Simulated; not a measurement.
```xyz
9

C    -1.009    0.167   -1.953
In    0.101    0.417   -0.188
C     0.530   -0.699    1.574
Cl    1.158    2.529   -0.192
H    -1.042    0.947   -2.708
H    -1.587   -0.723   -2.187
H     0.264   -0.097    2.443
H    -0.016   -1.641    1.599
H     1.602   -0.899    1.610
```

The species carries charge 0 and has multiplicity 2. In takes the def2 core potential.

Q: List the ωB97M-V/def2-TZVPP orbital energies in eV. (Best estimate.)

A: the program gave: α occupied: -2770.71, -282.29, -281.51, -261.08, -198.53, -198.45, -198.43, -131.42, -87.90, -87.65, -87.53, -24.98, -24.55, -24.24, -24.23, -24.18, -23.41, -21.81, -21.39, -14.50, -14.14, -14.00, -13.93, -11.30, -10.82, -10.73, -10.08, -9.33. α empty: 0.65, 1.08, 1.64, 1.79, 2.60, 3.63, 4.17, 4.67. β occupied: -2770.71, -281.96, -281.51, -261.08, -198.53, -198.45, -198.43, -131.42, -87.88, -87.65, -87.52, -24.98, -24.50, -24.23, -24.20, -24.14, -23.39, -21.82, -20.45, -14.18, -14.00, -13.96, -13.92, -11.08, -10.80, -10.66, -9.96. β empty: -1.21, 1.13, 1.38, 1.62, 1.75, 2.65, 3.67, 4.22. ⟨S²⟩ = 0.754.

Wall-clock times of runs on this molecule (9 atoms): B97M-V/def2-TZVPP single point, 17 s; wB97M-V/def2-TZVPP single point, 19 s. They ran on 4 threads of Arm Neoverse V1. The hosts were shared, and the program was a development build.
